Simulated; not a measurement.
# Molecular dynamics of BClFHO

input.yaml

```yaml
crystal:
  periodic: [false, false, false]
  atoms:
    - { symbol: B, position_ang: [-0.049104, -0.079009, -0.078875] }
    - { symbol: Cl, position_ang: [0.139393, -0.12805, 1.687413] }
    - { symbol: O, position_ang: [0.952505, -0.385155, -0.918161] }
    - { symbol: H, position_ang: [1.774212, -0.631424, -0.47588] }
    - { symbol: F, position_ang: [-1.218106, 0.271738, -0.579397] }
basis:
  gaussian: { orbitals: def2-SVP }
hamiltonian:
  xc: b3lyp
  dispersion: d4
md:
  timestep: 0.5
  n_steps: 500
  ensemble: nve
  temperature: 500.0
  initial_velocities: maxwell_boltzmann
  seed: 350226
```

Command:

```bash
$ dft run input.yaml --threads 1 --pin off --max-ram 2048MiB --backend cpu --events-out ev --progress --plain --runs-dir out
```

It starts from a relaxed structure.

Output, in part (step lines, the closing report, with atoms numbered from 0):

```
md step     0: t =     0.00 fs  T =   500.0 K  F+E_penalty+E_count = -17975.92272251 eV  E_kin = 0.193890 eV  conserved = -17975.72883251 eV  (24 SCF iters)
[... lines left out ...]
Total energy: -17975.87467469 eV, -660.6012098093 hartree
Atom 0 at    -0.060158    -0.060123    -0.083660 Å, force     1.091675    -0.516559    -0.354332 eV/Å
Atom 1 at     0.135457    -0.127442     1.669341 Å, force     0.004293     0.025323     0.396337 eV/Å
Atom 2 at     0.983491    -0.391779    -0.902447 Å, force    -0.396052    -0.025073     0.914235 eV/Å
Atom 3 at     1.721832    -0.727315    -0.352068 Å, force    -0.344995     0.294262    -0.526765 eV/Å
Atom 4 at    -1.227787     0.270523    -0.562754 Å, force    -0.354921     0.222047    -0.429476 eV/Å
Dipole moment:     0.333985    -0.127969     0.104506 e Å
```

The steps, from the saved trajectory:

| time (fs) | T (K) | potential energy less start (eV) | conserved less start (meV/atom) |
| --- | --- | --- | --- |
| 0.0 | 500 | 0.000 | 0.00 |
| 8.0 | 291 | 0.082 | 0.10 |
| 16.0 | 104 | 0.155 | 0.25 |
| 24.0 | 139 | 0.142 | 0.33 |
| 32.0 | 268 | 0.091 | 0.33 |
| 40.0 | 214 | 0.112 | 0.28 |
| 48.0 | 280 | 0.086 | 0.13 |
| 56.0 | 306 | 0.075 | 0.02 |
| 64.0 | 317 | 0.071 | 0.02 |
| 72.0 | 175 | 0.127 | 0.20 |
| 80.0 | 238 | 0.104 | 0.37 |
| 88.0 | 254 | 0.097 | 0.36 |
| 96.0 | 259 | 0.095 | 0.19 |
| 104.0 | 226 | 0.106 | 0.04 |
| 112.0 | 309 | 0.074 | 0.05 |
| 120.0 | 326 | 0.068 | 0.17 |
| 128.0 | 221 | 0.110 | 0.29 |
| 136.0 | 107 | 0.154 | 0.35 |
| 144.0 | 160 | 0.133 | 0.32 |
| 152.0 | 308 | 0.076 | 0.23 |
| 160.0 | 318 | 0.071 | 0.10 |
| 168.0 | 292 | 0.081 | 0.01 |
| 176.0 | 243 | 0.100 | 0.08 |
| 184.0 | 223 | 0.109 | 0.29 |
| 192.0 | 216 | 0.112 | 0.40 |
| 200.0 | 217 | 0.111 | 0.30 |
| 208.0 | 282 | 0.085 | 0.11 |
| 216.0 | 328 | 0.067 | 0.02 |
| 224.0 | 262 | 0.093 | 0.07 |
| 232.0 | 165 | 0.131 | 0.21 |
| 240.0 | 258 | 0.095 | 0.31 |
| 248.0 | 289 | 0.084 | 0.34 |

The run went to its last step. The conserved energy stayed within 0.41 meV per atom of its start (net change 0.055 meV per atom), so the integration is sound. The temperature averaged 0.50 of the 500 K drawn at the start: a run that starts near a minimum puts about half its kinetic energy into the potential. A run of 0.25 ps of so small a system gives no equilibrium averages.

The same pairs are bonded in the first frame and the last. Pairs count as bonded within 1.25 times the sum of covalent radii (0.12 Å more for H–H).

Last frame:

```xyz
5
Properties=species:S:1:pos:R:3
B -0.060 -0.060 -0.084
Cl 0.136 -0.127 1.669
O 0.984 -0.392 -0.902
H 1.722 -0.727 -0.352
F -1.228 0.271 -0.563
```

Time of the run: 12 min on 1 thread of Arm Neoverse V2 (shared host), peak memory 0.11 GiB.
